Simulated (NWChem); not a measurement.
AlNH$_{6}$O; SMILES of its parts N.[OH][AlH2]

```xyz
9

Al    -0.7041     0.2886    -0.0595
H     -1.6966     0.1637     1.2093
H     -1.3332     0.3330    -1.5470
O      0.8490     1.0920     0.1946
H      0.9392     2.0539     0.2655
N      0.3058    -1.5114    -0.0368
H      0.2839    -2.0457    -0.9153
H      0.0663    -2.1471     0.7354
H      1.2688    -1.1648     0.1114
```
Atoms are numbered in this order, from 1.

Computed with NWChem. Coordinates come from a PBE-D3(BJ)/def2-SVP optimisation. B3LYP is NWChem's, with the RPA form of VWN correlation. Atomic charges in e: unrestrained fits to the electrostatic potential beside Mulliken populations; buried atoms are poorly determined by the fit.

Question: What does the run give for B3LYP/def2-SVP? Quantities: ESP Al1; Mulliken Al1; ESP O4; Mulliken O4; ESP N6; Mulliken N6; relative RMS misfit of the potential (%).

Answer: 
```yaml
ESP Al1: 0.75
Mulliken Al1: 0.58
ESP O4: -0.81
Mulliken O4: -0.51
ESP N6: -0.38
Mulliken N6: -0.21
relative RMS misfit of the potential (%): 18
```
